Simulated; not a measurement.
Fm XLII, 59 electrons, occupied as [Kr] 4d10 4f13. Method: Dirac Kohn-Sham, relativistic LDA (MacDonald-Vosko exchange, VWN5 correlation), spin-unpolarised, spherical densities, finite nucleus; open shells fill j = l - 1/2 first; Fermi nuclear charge, rms radius 5.89 fm (estimated from 0.836 A^(1/3) + 0.57 fm); computed with a radial shooting solver on a logarithmic mesh with Libxc functionals.

Radial electron density D(r) = 4 pi r^2 rho(r):

r (bohr),D(r) (e/bohr)
0.001487,56.44
0.00189,72.53
0.002403,91.13
0.003055,111.3
0.003883,131.4
0.004976,149.0
0.006326,159.8
0.008042,161.9
0.01022,155.3
0.013,144.9
0.01652,140.1
0.021,149.8
0.02691,173.8
0.03421,193.7
0.04349,190.3
0.05529,167.9
0.07029,159.9
0.08936,181.0
0.1145,189.0
0.1456,151.5
0.1851,120.5
0.2352,131.1
0.2991,124.9
0.3802,72.69
0.4872,21.90
0.6193,3.338
0.7873,0.2179
1.001,0.005020

D(r) has 4 maxima, at r = 0.00748, 0.0374, 0.107, 0.259 bohr, and minima at 0.0161, 0.0665, 0.191 bohr, inside which lie 2.12, 10.85, 30.72 electrons.

Cost: the calculation behind this took 0.1 s (wall time) on one thread (processor not recorded).
